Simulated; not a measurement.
Calculated with an electronic-structure code (gas phase, PBE0-D4/def2-TZVP geometries, no zero-point term in ΔE). CCSD(T)/CBS adds triple-zeta CCSD(T) − MP2 to the extrapolated MP2 energy (def2 sets, frozen cores). This one scheme is used for every species. DFT in def2-TZVPP. B3LYP here is the variant with VWN-RPA as its local correlation; programs differ in this. One conformer a species, not always the lowest.

Consider the substitution at a C–C bond: `BCC(C)N` + CH₃SH → `CSC(C)N` + `BC`.

```csv
level,ΔE (kJ/mol),difference from CCSD(T)/CBS
PBE-D4,-20.5,-7.5
r2SCAN-D4,-19.2,-6.2
PBE0-D4,-16.1,-3.1
B3LYP-D4,-17.4,-4.4
ωB97X-V,-12.0,1.0
ωB97M-V,-12.9,0.1
B2PLYP,-15.0,-2.0
PBE,-18.9,-5.9
r2SCAN,-18.9,-5.9
PBE0,-14.8,-1.8
B3LYP,-14.7,-1.7
HF/def2-TZVPP,-5.0,8.0
MP2/def2-TZVPP,-15.4,-2.4
SCS-MP2/def2-TZVPP,-12.3,0.7
CCSD/def2-TZVPP,-7.4,5.6
CCSD(T)/def2-TZVPP,-10.5,2.5
HF/def2-QZVPP,-4.6,8.4
MP2/def2-QZVPP,-16.7,-3.7
SCS-MP2/def2-QZVPP,-13.6,-0.6
HF/CBS(def2),-4.6,8.4
MP2/CBS(def2),-17.9,-4.9
CCSD/CBS(def2),-9.9,3.1
CCSD(T)/CBS,-13.0,0
```

Largest T1 diagnostic among the species: 0.010.

From PBE to PBE0 (25 % exact exchange), in def2-TZVPP and without D4, ΔE moves by +4.1 kJ/mol. In def2-TZVPP, CCSD(T) changes the Hartree–Fock value by −5.5 kJ/mol (the triples alone add −3.1 kJ/mol) and MP2 changes it by −10.4 kJ/mol.

CCSD(T)/CBS has its own doubt, a few kJ/mol and more with outer-core shells, so smaller differences from it don't rank the levels.

Wall times of runs on species here (6 to 15 atoms): B97M-V/def2-TZVPP single point (2 runs), 0.9 to 3.1 s each; CCSD(T)/def2-TZVPP single point (4 runs), 1.4 s to 17 min each. They ran on 2 to 4 threads of Arm Neoverse V1 or Intel Xeon 6975P-C (where recorded). Some hosts were shared, so the times are rough. The program was a development build.
